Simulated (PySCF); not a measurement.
Polarisability and C₆ of Ds⁹⁷⁺ (darmstadtium, charge +97)

[Ne] 3s2 3p1, 2P determinant. Calculation: PySCF 2.14, in an even-tempered Gaussian basis (16 s from 41 bohr⁻², ratio 2.5; 13 p from 54 bohr⁻², ratio 2.5; 4 d from 200 bohr⁻², ratio 2.7; 4 f from 300 bohr⁻², ratio 2.7); the spin-free X2C one-electron Hamiltonian (Gaussian nucleus). Coupled (time-dependent) response in atomic units; α is the mean over directions.

```tsv
method	mean α (bohr³)	α xx, yy, zz	C₆ (like pair)	S(−4)
UHF	0.0001764	0.0001976, 0.0001341, 0.0001976	2.318e-06	2.136e-08
PBE0	0.0001754	0.0001963, 0.0001335, 0.0001963	2.299e-06	2.113e-08
```

S(−4) is the Cauchy moment in α(ω) = α(0) + S(−4) ω² + …

Spin-orbit coupling is absent.

α(iu) at UHF:

```
u (hartree)  α(iu) (bohr³)
          0      0.0001764
       10.0      0.0001743
       20.0      0.0001683
       40.0      0.0001481
       60.0      0.0001240
       80.0      0.0001017
        100      8.338e-05
        150      5.338e-05
        200      3.745e-05
        300      2.271e-05
        500      1.262e-05
```

For an ion, C₆ is the dispersion term alone; charge-induced terms of lower order in 1/R come first.

The components differ because the open shell of this determinant is not spherical; for a pure term their mean is the scalar polarisability.

Spin-orbit coupling, absent here, splits the open shell strongly.

Time and hardware: of two timed runs behind this, the shorter needed 17 s of wall time and the longer 22 s, on one thread of Arm Neoverse N1. The hosts were shared with other jobs. Work shared with other runs, such as the integrals, isn't counted.
